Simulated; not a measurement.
Species: Os37+. Configuration: [Kr] 4d1 5p2 (not the ground configuration). Calculated with a radial shooting solver on a logarithmic mesh with Libxc functionals: scalar-relativistic Kohn-Sham, BLYP, spin-unpolarised, spherical densities, finite nucleus; Fermi nuclear charge, rms radius 5.4126 fm.

Unscreened Slater integrals over Kohn-Sham orbitals (eV). Empty in this configuration: 4f.

integral,value
"F0(5p,5p)",34.505
"F2(5p,5p)",18.219
"F0(5p,4d)",41.350
"F2(5p,4d)",15.128
"G1(5p,4d)",4.2134
"G3(5p,4d)",4.3666
"F0(5p,4p)",41.322
"F2(5p,4p)",15.185
"G0(5p,4p)",3.3092
"G2(5p,4p)",4.3109
"F0(5p,4s)",41.585
"G1(5p,4s)",4.1982
"F0(5p,4f)",41.890
"F2(5p,4f)",14.523
"G2(5p,4f)",3.9813
"G4(5p,4f)",3.9353
"F0(4d,4d)",60.600
"F2(4d,4d)",30.893
"F4(4d,4d)",21.067
"F0(4d,4p)",60.400
"F2(4d,4p)",30.952
"G1(4d,4p)",38.407
"G3(4d,4p)",24.653
"F0(4d,4s)",61.332
"G2(4d,4s)",30.562
"F0(4d,4f)",62.281
"F2(4d,4f)",31.173
"F4(4d,4f)",20.299
"G1(4d,4f)",31.387
"G3(4d,4f)",21.938
"G5(4d,4f)",16.214
"F0(4p,4p)",60.375
"F2(4p,4p)",31.466
"F0(4p,4s)",61.278
"G1(4p,4s)",41.396
"F0(4p,4f)",62.151
"F2(4p,4f)",31.470
"G2(4p,4f)",24.540
"G4(4p,4f)",18.186
"F0(4s,4s)",62.265
"F0(4s,4f)",63.304
"G3(4s,4f)",21.976
"F0(4f,4f)",65.496
"F2(4f,4f)",35.416
"F4(4f,4f)",23.312
"F6(4f,4f)",17.125

Derived for the open shells (J is the average intra-shell exchange parameter used in DFT+U). 4d: Racah B = F2/49 - 5 F4/441 = 0.3916 eV, C = 35 F4/441 = 1.672 eV, C/B = 4.27, F4/F2 = 0.682, J = (F2 + F4)/14 = 3.711 eV. 5p: J = F2/5 = 3.644 eV.

Cost: the run behind this took 0.15 s of wall time on one thread (processor not recorded).
